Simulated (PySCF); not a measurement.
C₃H₈OSi. Atoms are numbered in the order given.

```xyz
13

C     -0.4824     2.4275     0.0000
C      0.6419     1.7020     0.0000
O      0.7404     0.3522     0.0000
Si    -0.5134    -0.7815     0.0000
C      0.3095    -2.4568     0.0000
H     -1.4778     1.9754     0.0000
H     -0.4196     3.5165     0.0000
H      1.6290     2.1781     0.0000
H     -1.3593    -0.5820    -1.2128
H     -1.3593    -0.5820     1.2128
H      0.9427    -2.5801    -0.8925
H     -0.4475    -3.2578     0.0000
H      0.9427    -2.5801     0.8925
```
Charge 0, spin multiplicity 1.

Coordinates come from a B3LYP-D3(BJ)/def2-SVP optimisation. The values are those of a single conformer.

The numbers are results of PBE/def2-TZVP (PySCF), not measurements.

Atomic charges (e):

| atom | IAO | Löwdin | meta-Löwdin |
|---|---|---|---|
| C1 | -0.42 | -0.28 | -0.36 |
| C2 | 0.06 | -0.33 | 0.09 |
| O3 | -0.55 | 0.16 | -0.52 |
| Si4 | 0.96 | (withheld) | 0.82 |
| C5 | -0.74 | (withheld) | -0.60 |
| H6 | 0.15 | 0.12 | 0.12 |
| H7 | 0.16 | 0.13 | 0.13 |
| H8 | 0.15 | 0.13 | 0.12 |
| H9 | -0.14 | (withheld) | -0.11 |
| H10 | -0.14 | (withheld) | -0.11 |
| H11 | 0.17 | (withheld) | 0.14 |
| H12 | 0.17 | (withheld) | 0.14 |
| H13 | 0.17 | (withheld) | 0.14 |

Some entries are withheld; supply them. (Estimate from the structure and the level; the computed values follow.)


- Si4, Löwdin: 0.19
- C5, Löwdin: -0.46
- H9, Löwdin: -0.03
- H10, Löwdin: -0.03
- H11, Löwdin: 0.14
- H12, Löwdin: 0.14
- H13, Löwdin: 0.14

Computed Mayer and Wiberg (Löwdin basis) orders of the bonds:
| bond | Mayer | Wiberg |
|---|---|---|
| C1–C2 | 1.85 | 2.18 |
| C2–O3 | 1.13 | 1.66 |
| O3–Si4 | 1.09 | 1.42 |
| Si4–C5 | 1.03 | 1.26 |
| C1–H6 | 0.95 | 0.88 |
| C1–H7 | 0.94 | 0.88 |
| C2–H8 | 0.96 | 0.85 |
| Si4–H9 | 0.93 | 0.92 |
| Si4–H10 | 0.93 | 0.92 |
| C5–H11 | 0.94 | 0.90 |
| C5–H12 | 0.94 | 0.90 |
| C5–H13 | 0.94 | 0.90 |
